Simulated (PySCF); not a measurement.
**Two-component Hartree-Fock for Fr⁸³⁺ (francium, charge +83)**

Start: [He] 2s2. Calculated with PySCF 2.14 in an uncontracted even-tempered set (16 s from 80 bohr⁻², ratio 2.4; 13 p from 100 bohr⁻², ratio 2.4; 5 d from 320 bohr⁻², ratio 2.6; 4 f from 490 bohr⁻², ratio 2.6): generalised Hartree-Fock with the X2C-1e Hamiltonian and a Gaussian nucleus; one run each with spin-orbit coupling (SO) switched off, then screened by Boettger's factors.

| spinor shell | electrons | ε, spin-free (eV) | ε, screened SO (eV) | weight of nominal j (screened SO) | rms radius, screened SO (bohr) |
| --- | --- | --- | --- | --- | --- |
| 1s1/2 | 2 | -113005.9 | -113005.9 | 1.000 | 0.0165 |
| 2s1/2 | 2 | -28309.1 | -28309.1 | 1.000 | 0.0646 |

```csv
quantity,spin-free,screened SO
E (hartree),-10557.22833,-10557.22833
M_J,0,0
⟨J²⟩,0.000,0.000
⟨L²⟩,0.000,0.000
⟨S²⟩,0.000,0.000
```

Breit and QED terms are absent; they matter most for the inner s and p1/2 levels.

Densities and radii are taken from the X2C orbitals without a picture-change correction, which distorts them close to the nucleus.

Without spin-orbit coupling the j labels of p, d and f shells carry no meaning; the spin-free column gives the mean over the occupied spinors of each nl shell.
